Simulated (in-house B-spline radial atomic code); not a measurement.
## RPA and G0W0 on r2SCAN: the polonium ion Po⁺

Configuration [Xe] 4f14 5d10 6s2 6p3, highest spin, mean-field start r2SCAN. Computed with an all-electron radial atomic-structure program (B-spline basis): all electrons, scalar-relativistic (spin-free one-electron X2C), finite nucleus, each spin shell either full or empty, empty states to l = 9 with an (l + 1/2)⁻⁴ tail; G0W0 by contour deformation at full frequency.

Without the two-electron picture change, the correlation of inner shells comes somewhat too large for so heavy an element.

Spin-orbit coupling, left out, splits p levels strongly here.

Command:
```bash
python run_gw.py task.json out
```
Settings (radii: box in bohr, nucleus in fm):
```
Z                        84
electrons                83
configuration            [Xe] 4f14 5d10 6s2 6p3
hamiltonian              x2c
method                   r2scan
lmax                     9
rms_radius               5.5628
spin_polarised           True
box_radius               23.78
intervals                70
```

Run time, properties included: 13 s on 1 thread of Arm Neoverse N1, with other jobs on the host.

Energies (hartree):

| term | value |
| --- | --- |
| mean-field total | -22197.69429 |
| Hartree-Fock functional on these orbitals | -22191.41123 |
| direct second order | -8.374 |
| second-order exchange | 2.069 |
| SOSEX correction | 1.9495 |

(1) What is the RPA correlation energy, and what remains with SOSEX?

Quasi-particle levels (eV):

| level | occupied | mean field | Σx - vxc | Σc | QP weight | G0W0 |
| --- | --- | --- | --- | --- | --- | --- |
| 6p up | yes | -14.264 | -3.53 | ? | ? | ? |
| 6s down | yes | -23.681 | -2.61 | -1.88 | 0.898 | -28.166 |
| 6p down | no | -10.904 | 4.91 | -2.39 | 0.923 | -8.380 |

G0W0 = mean field + (Σx - vxc) + Σc, with Σc (partial-wave tail included) taken at the quasi-particle energy. Only the outer levels were computed. Levels of low weight are left out.

(2) Where does G0W0 put 6p up?

Results:

(1) RPA gives -7.3571 hartree (-2.41 eV per electron); RPA + SOSEX gives -5.4076, and the second-order doubles -6.305 hartree (no singles). SOSEX takes back 26 % of the RPA value.

(2) At -18.195 eV, with Σc = -0.40 eV and a quasi-particle weight of 0.921. The tabulated removal energy is 19.3 ± 1.7 eV (NIST, semi-empirical); the calculation leaves out spin-orbit coupling, Breit and QED terms, and what these don't explain is the method's own error.
